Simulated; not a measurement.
Consider the ligand exchange at the Si–O bond: `BO[SiH2]SC` + H₂Se → `CS[SiH2][SeH]` + `BO`.

Computed with an electronic-structure code on PBE0-D4/def2-TZVP structures; ΔE is electronic, products minus reactants. CBS: MP2 limit from def2 TZ/QZ plus the TZ coupled-cluster correction, frozen cores. This one scheme is used for every species. Functionals use def2-TZVPP. For Se outer-core shells are correlated without core-valence functions, which leaves a few kJ/mol of doubt a bond. Scalar relativity is left out up to krypton. Each species was taken in one conformer, which may not be the lowest.

```tsv
level	ΔE (kJ/mol)
B2PLYP	28.3
CCSD(T)/def2-TZVPP	27.5
HF/def2-QZVPP	45.5
MP2/CBS(def2)	18.4
```

Question: What does CCSD(T)/CBS give? (An estimate is asked.)

Answer: Computed: +23.1 kJ/mol. The listed levels differ from it by 5.2, 4.4, 22.4, -4.7 kJ/mol.

Largest T1 diagnostic among the species: 0.014.

In def2-TZVPP, CCSD(T) changes the Hartree–Fock value by −15.7 kJ/mol (the triples alone add −2.9 kJ/mol) and MP2 changes it by −20.4 kJ/mol. From PBE to PBE0 (25 % exact exchange), in def2-TZVPP and without D4, ΔE moves by +3.6 kJ/mol.

CCSD(T)/CBS has its own doubt, a few kJ/mol and more with outer-core shells, so smaller differences from it don't rank the levels.

Wall-clock times of runs on species here (3 to 12 atoms): PBE0-D4/def2-TZVPP single point (4 runs), 0.56 to 6 s each; CCSD(T)/def2-TZVPP single point (4 runs), 1.4 s to 5.4 min each. They ran on 2 to 4 threads of various AMD EPYC and Arm Neoverse processors (where recorded). Some hosts were shared with other jobs. The program was a development build.
